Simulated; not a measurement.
Reaction (redistribution): `[CH3][Al]([CH3])[TeH]` + `FC[SiH2][SiH3]` → `[SiH3][SiH2][TeH]` + `[CH3][Al]([CH3])[CH2]F`

Computed with an electronic-structure code on PBE0-D4/def2-TZVP structures; ΔE is electronic, products minus reactants. CCSD(T)/CBS is the MP2 limit (def2-TZVPP, def2-QZVPP) plus CCSD(T) − MP2 in def2-TZVPP, frozen cores. DFT in def2-TZVPP. B3LYP here is the variant with VWN-RPA as its local correlation; programs differ in this. Elements past krypton have def2 core potentials. For Te outer-core shells are correlated without core-valence functions, which leaves a few kJ/mol of doubt a bond. One conformer a species, not always the lowest.

| level | ΔE (kJ/mol) | difference from CCSD(T)/CBS |
| --- | --- | --- |
| B3LYP-D4 | 63.9 | -3.4 |
| ωB97M-V | 65.7 | -1.6 |
| PBE | 63.6 | -3.7 |
| r2SCAN | 67.6 | 0.3 |
| HF/def2-TZVPP | 74.3 | 7.0 |
| SCS-MP2/def2-TZVPP | 70.5 | 3.2 |
| CCSD/def2-TZVPP | 70.7 | 3.4 |
| HF/def2-QZVPP | 73.0 | 5.7 |
| MP2/def2-QZVPP | 68.6 | 1.3 |
| MP2/CBS(def2) | 67.7 | 0.4 |
| CCSD(T)/CBS | 67.3 | 0 |

Largest T1 diagnostic among the species: 0.012.

In def2-TZVPP, CCSD(T) changes the Hartree–Fock value by −3.7 kJ/mol (the triples alone add −0.0 kJ/mol) and MP2 changes it by −3.3 kJ/mol.

CCSD(T)/CBS has its own doubt, a few kJ/mol and more with outer-core shells, so smaller differences from it don't rank the levels.

Wall times of runs on species here (9 to 13 atoms): PBE0-D4/def2-TZVPP single point (4 runs), 1.9 to 4.6 s each; B97M-V/def2-TZVPP single point (3 runs), 8.5 to 16 s each; PBE0-D4/def2-TZVP relaxation (4 runs), 19 to 33 s each; CCSD(T)/def2-TZVPP single point (4 runs), 74 s to 3 min each. They ran on 2 to 4 threads of Arm Neoverse V1 or Arm Neoverse V2. The hosts were shared with other jobs. The program was a development build.
